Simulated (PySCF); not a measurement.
Here is a job for PySCF.
```python
from pyscf import gto, scf, dft

mol = gto.Mole()
mol.atom = '''
    C    -0.00695796    0.00985104   -0.11037218
    O    -0.02341240   -0.02147629    1.07634088
    O     0.09771270   -0.03387449   -1.21876599
    H    -0.55265466    0.38369998    1.80163397
'''
mol.basis = 'def2-svp'
mol.charge = 1
mol.verbose = 4
mol.build()

mf = dft.RKS(mol)
mf.xc = 'blyp'
mf.kernel()
mf.analyze()
```

Task: What does this run give for the nuclear repulsion energy, HOMO energy, number of basis functions, total energy, HOMO-LUMO gap?

Result: 
The nuclear repulsion energy is 66.1525 Eh. The HOMO energy comes out as -17.64 eV and the number of basis functions is 47. The total energy is -188.6363 Eh. The HOMO-LUMO gap is 8.48 eV.
